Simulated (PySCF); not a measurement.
[InMe4]-, C4H12In (charge -1).
Bonds: In1–C2, In1–C6, In1–C10, In1–C14. Hydrogens: H3, H4, H5 on C2; H7, H8, H9 on C6; H11, H12, H13 on C10; H15, H16, H17 on C14.

Computed by this run: PBE0-D3(BJ)/def2-SVP geometry optimisation, gas phase, def2 core potentials past Kr (PySCF); density fitting, grid level 1; the optimiser is geomeTRIC in internal coordinates, started from a GFN2-xTB structure with every atom displaced at random (about 0.03 Å).

Step 0: E = -9509.1792 eV
```
atom  x, y, z in Å  |  force x, y, z in eV/Å
In1     0.0677   -0.0696    0.0091   -1.275   0.873  -0.069
C2     -0.0256   -0.0234    2.2339    0.668   1.316   0.569
H3     -1.0863    0.0581    2.6105    0.875   0.120  -0.155
H4      0.6589    0.8317    2.6507   -1.355  -1.183  -0.517
H5      0.4166   -0.9478    2.6161    0.012  -0.370   0.277
C6      2.1104    0.0098   -0.7614    1.133  -0.384   0.734
H7      2.1974   -0.1266   -1.8404   -0.065   0.222  -0.475
H8      2.7473   -0.8097   -0.3370   -0.356   0.216  -0.058
H9      2.6458    0.9372   -0.4518   -0.284  -0.133  -0.303
C10    -1.0697    1.8361   -0.6989   -1.148  -0.337   0.333
H11    -1.0033    1.9643   -1.7853    0.251   0.026  -0.408
H12    -0.6488    2.7561   -0.2478   -0.131  -0.040   0.035
H13    -2.2147    1.8383   -0.5249    1.464  -0.077   0.137
C14    -1.0970   -1.8171   -0.7392    1.693   0.318  -1.176
H15    -2.0529   -1.9702   -0.3138   -1.556  -0.048   0.665
H16    -0.4928   -2.6973   -0.5087    0.167  -0.490   0.018
H17    -1.1815   -1.7705   -1.8509   -0.091  -0.031   0.393
```

Q: Estimate the geometry and energy of step 1. (The exact step hangs on the optimiser's Hessian estimate; all steps are aligned on step 0, rigid shifts and turns removed.)

A: E = -9509.4716 eV, largest force 0.496 eV/Å
```
atom  x, y, z in Å  |  force x, y, z in eV/Å
In1     0.0354   -0.0395    0.0043   -0.435   0.229   0.064
C2     -0.0288   -0.0088    2.2492    0.386  -0.259  -0.144
H3     -1.0563    0.0896    2.6280   -0.102   0.035   0.044
H4      0.5804    0.8142    2.6550   -0.044   0.155   0.041
H5      0.4035   -0.9391    2.6625   -0.102  -0.015   0.033
C6      2.1247    0.0279   -0.7728    0.296  -0.290   0.155
H7      2.1942   -0.0824   -1.8692   -0.081   0.092  -0.023
H8      2.7433   -0.7874   -0.3461   -0.091   0.022  -0.015
H9      2.6366    0.9643   -0.4898   -0.073   0.084  -0.067
C10    -1.0432    1.8017   -0.6953   -0.049   0.117  -0.269
H11    -0.9577    1.9297   -1.7933    0.083  -0.002   0.075
H12    -0.6363    2.7199   -0.2332   -0.002  -0.006   0.003
H13    -2.1294    1.7867   -0.4891    0.030  -0.071   0.135
C14    -1.0956   -1.8219   -0.7548    0.431  -0.122  -0.020
H15    -2.0961   -1.9496   -0.3110   -0.028   0.063   0.016
H16    -0.5058   -2.7314   -0.5315   -0.124  -0.038  -0.008
H17    -1.1975   -1.7745   -1.8526   -0.096   0.006  -0.019
```

The energy changes by -0.2924 eV. The first-order estimate −F·Δx gives -0.5296 eV and the mean of the old and new forces, exact on a quadratic surface, -0.2856 eV. The step makes an angle of 58° with the force vector and moves no atom by more than 0.106 Å.

The cost below is that of the whole optimisation. Time: 59 s; peak memory 0.61 GiB. Hardware: Arm Neoverse V1, one thread, shared host with 64 logical CPUs at a one-minute load of 24.
